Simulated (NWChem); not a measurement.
```json
[
 {"": "A", "SMILES": "[NH3]->[AuH]", "formula": "AuNH4", "geometry optimised at": "PBE0/def2-SVP"},
 {"": "B", "SMILES": "[NH2][SnH]([NH2])[NH2]", "formula": "SnN3H7", "geometry optimised at": "PBE-D3(BJ)/def2-SVP"},
 {"": "C", "SMILES": "[F][Sn]([F])([F])[I]", "formula": "SnIF3", "geometry optimised at": "PBE0/def2-SVP"},
 {"": "D", "SMILES": "[O+]#[C-]->[CuH]", "formula": "CHCuO", "geometry optimised at": "PBE0/def2-SVP"}
]
```

### Question
Rank by dipole moment, lowest first, as NWChem gives it at B3LYP/def2-SVP; def2 core potentials past Kr. Flexible species stand in one conformer each, which need not be the lowest.

### Answer
B (1.48 D), C (3.08 D), D (3.38 D), A (6.14 D)
